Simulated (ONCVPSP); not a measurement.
## Md (Z = 101): ONCV pseudisation with PBE, scalar-relativistic reference atom.

mendelevium (Md), optimised norm-conserving Vanderbilt (ONCV), made with ONCVPSP 4.0.1 (PBE, scalar-relativistic). Core [Xe] 4f14 5d10 5f12, reference 6s2 6p6 6d1 7s2. Waves: 6s+7s: rc 1.90 bohr, ncon 3, nbas 7, qcut 5.2 1/bohr, 3 projectors, debl 3.7 Ha; 6p: rc 2.50 bohr, ncon 3, nbas 7, qcut 4.5 1/bohr, 1 projector; 6d: rc 3.60 bohr, ncon 3, nbas 8, qcut 4.7 1/bohr, 2 projectors, debl 3.7 Ha. Local part: polynomial inside 1.70 bohr (lpopt 5, dvloc0 -1 Ha). Core correction: Teter function, fcfact 2.75, rcfact 1.25.

All-electron outer shells of the reference configuration (PBE, scalar-relativistic, ld1.x):

```
shell  level (eV)  outermost node (bohr)  outermost maximum (bohr)
   6s      -66.49                   0.65                      1.12
   6p      -28.73                   0.75                      1.36
   5f      -10.41                   0.36                      0.80
   7s       -4.98                   1.45                      3.00
   6d       -1.50                   0.89                      2.14
```

Question: Does the generator finish with these settings?

Answer: Yes, a potential is produced and its reference levels are reproduced.

Question: Estimate the cutoffs (Ha) at which the residual kinetic energy of the hardest occupied pseudo-wave falls to 1 and 0.1 mHa per electron.

Answer: 11 Ha and 14 Ha.

Question: Does the potential have ghost states?

Answer: No bound ghost flagged; GHOST(+) flagged for s at 229.9 eV, d at 418.9 eV.

Its largest configuration-test error is +0.4 meV (6s2 6p6 6d1 7s1). 3 of 4 tests not solved or not reliable.

The ONCVPSP run behind this took 3.7 s (wall time) on one thread (processor not recorded).
